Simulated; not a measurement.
At19+, configuration [Kr] 4d10 4f14 5s2 5p4.

All-electron calculation, non-relativistic Kohn-Sham, PBE, spin-polarised, spherical densities, point nucleus; open shells are filled with parallel spins first (spin-orbit coupling, left out, can overturn this in heavy ions); relativity is left out, which matters for an element this heavy. Program: a radial shooting solver on a logarithmic mesh with Libxc functionals.

Energy parts (eV):
total: -575302.31
kinetic: 575194.83
electron-nucleus: -1339452.57
Hartree: 198971.10
exchange-correlation: -10015.68

Orbitals (lengths in bohr, moments of r in powers of bohr; r(90%) holds 90 % of the orbital's charge):
\begin{tabular}{lrrr}
orbital & occ. & eigenvalue (eV) & r(90%) \\ \hline
1s up & 1 & -85586.74 & 0.0316 \\
1s down & 1 & -85586.30 & 0.0316 \\
2s up & 1 & -14906.14 & 0.114 \\
2s down & 1 & -14905.93 & 0.114 \\
2p up & 3 & -14392.35 & 0.102 \\
2p down & 3 & -14391.98 & 0.102 \\
3s up & 1 & -3931.302 & 0.273 \\
3s down & 1 & -3931.045 & 0.273 \\
3p up & 3 & -3684.769 & 0.265 \\
3p down & 3 & -3684.445 & 0.265 \\
3d up & 5 & -3225.014 & 0.239 \\
3d down & 5 & -3224.696 & 0.239 \\
4s up & 1 & -1221.296 & 0.576 \\
4s down & 1 & -1220.745 & 0.576 \\
4p up & 3 & -1110.993 & 0.584 \\
4p down & 3 & -1110.394 & 0.584 \\
4d up & 5 & -906.7000 & 0.599 \\
4d down & 5 & -906.0471 & 0.598 \\
4f up & 7 & -627.2324 & 0.622 \\
4f down & 7 & -626.5001 & 0.620 \\
5s up & 1 & -521.0731 & 1.13 \\
5s down & 1 & -517.1928 & 1.13 \\
5p up & 3 & -477.4928 & 1.17 \\
5p down & 1 & -473.6080 & 1.17 \\
\end{tabular}

The highest occupied level is 5p down at -473.61 eV. The density falls to 0.001 e/bohr^3 at r = 1.81 bohr.

Time and hardware: the run behind this took 0.27 s of wall time on one thread (processor not recorded).
